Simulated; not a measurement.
Problem. Species: Mc. Configuration: [Rn] 5f14 6d10 7s2 7p3 (a chosen configuration; the ground configuration is not known). Method: non-relativistic Kohn-Sham, exchange-only LDA, spin-polarised, spherical densities, point nucleus; open shells are filled with parallel spins first (spin-orbit coupling, left out, can overturn this in heavy ions); relativity is left out, which matters for an element this heavy; computed with a radial shooting solver on a logarithmic mesh with Libxc functionals. Some entries of the table are withheld. Estimate them.

orbital,occ.,eigenvalue (eV),r(max) (bohr),<r> (bohr)
1s up,1,-159590.1,0.008728,0.01313
1s down,1,-159590.1,0.008728,0.01313
2s up,1,-28979.78,0.04695,0.05453
2s down,1,-28979.77,0.04695,0.05453
2p up,3,-28245.79,0.03622,0.04586
2p down,3,-28245.77,0.03622,0.04586
3s up,1,-7888.112,0.1252,0.1335
3s down,1,-7888.102,0.1252,0.1335
3p up,3,-7509.853,0.1168,0.1259
3p down,3,-7509.841,0.1168,0.1259
3d up,5,-6800.181,0.09014,0.1082
3d down,5,-6800.171,0.09014,0.1082
4s up,1,-2267.343,0.2656,0.2745
4s down,1,-2267.327,0.2656,0.2745
4p up,3,-2079.152,0.2608,0.2711
4p down,3,-2079.135,0.2608,0.2711
4d up,5,-1724.214,0.2466,0.2618
4d down,5,-1724.198,0.2466,0.2618
4f up,7,-1222.874,0.2010,0.2399
4f down,7,-1222.859,0.2010,0.2399
5s up,1,-575.9471,0.5158,0.5319
5s down,1,-575.9167,0.5158,0.5319
5p up,3,-492.2049,0.5225,0.5428
5p down,3,-492.1727,0.5225,0.5428
5d up,5,-339.0148,0.5360,0.5683
5d down,5,-338.9788,0.5360,0.5683
5f up,7,-140.2072,0.5616,0.6311
5f down,7,-140.1622,0.5616,0.6310
6s up,1,-103.5854,1.020,1.086
6s down,1,-103.4921,1.020,1.086
6p up,3,-74.2876,(1),1.165
6p down,3,-74.1690,(2),1.164
6d up,5,-26.9964,1.238,1.431
6d down,5,-26.6750,1.236,1.417
7s up,1,-9.9860,2.387,2.749
7s down,1,-8.0789,2.335,2.699
7p up,3,-4.4466,(3),3.405
7p down,0,-2.3361,(4),3.484

Solution. 
(1) 6p up r(max) (bohr): 1.075
(2) 6p down r(max) (bohr): 1.075
(3) 7p up r(max) (bohr): 2.833
(4) 7p down r(max) (bohr): 2.771

Cost: the run behind this took 0.53 s of wall time on one thread (processor not recorded).
